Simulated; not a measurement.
Program: an electronic-structure code.

input.yaml

```yaml
crystal:
  periodic: [false, false, false]
  atoms:
    - { symbol: Al, position_ang: [-0.6274, -1.5141, 0.1672] }
    - { symbol: F, position_ang: [0.3593, -0.4629, 1.7073] }
    - { symbol: F, position_ang: [0.463, -2.6091, -0.3734] }
    - { symbol: F, position_ang: [-2.1815, -1.8215, 0.5762] }
    - { symbol: H, position_ang: [0.2666, 1.1477, -0.2775] }
    - { symbol: "N", position_ang: [-0.4668, 0.3457, -1.0633] }
    - { symbol: H, position_ang: [0.6885, 0.6433, 1.3612] }
    - { symbol: O, position_ang: [0.9582, 1.6687, 0.6615] }
    - { symbol: H, position_ang: [0.0104, 0.2298, -1.9464] }
    - { symbol: H, position_ang: [-1.3498, 0.8088, -1.2307] }
    - { symbol: H, position_ang: [1.8795, 1.5637, 0.4178] }
magnetization:
  spin_polarized: true
  initial_magnetization: 1
basis:
  gaussian: { orbitals: STO-3G }
hamiltonian:
  xc: pbe
md:
  timestep: 0.5
  n_steps: 25
  ensemble: nve
  temperature: 300.0
  initial_velocities: maxwell_boltzmann
  seed: 509380
```

Run as:

```bash
$ dft run input.yaml --threads 1 --pin off --max-ram 2048MiB --backend cpu --events-out ev --progress --plain --runs-dir out
```

Task: What happens when this is run?

Result: The program refused the input.

```
Error: a molecule whose nuclei and cores have a total charge of 60 cannot have a net charge of 0 together with 1 unpaired electrons
```

The PBE/STO-3G dynamics run behind this (11 atoms in its input) lasted 0.03 s of wall time on one thread of Intel Xeon Platinum 8259CL (Skylake/Cascade Lake). The host was shared, and the program was a development build.
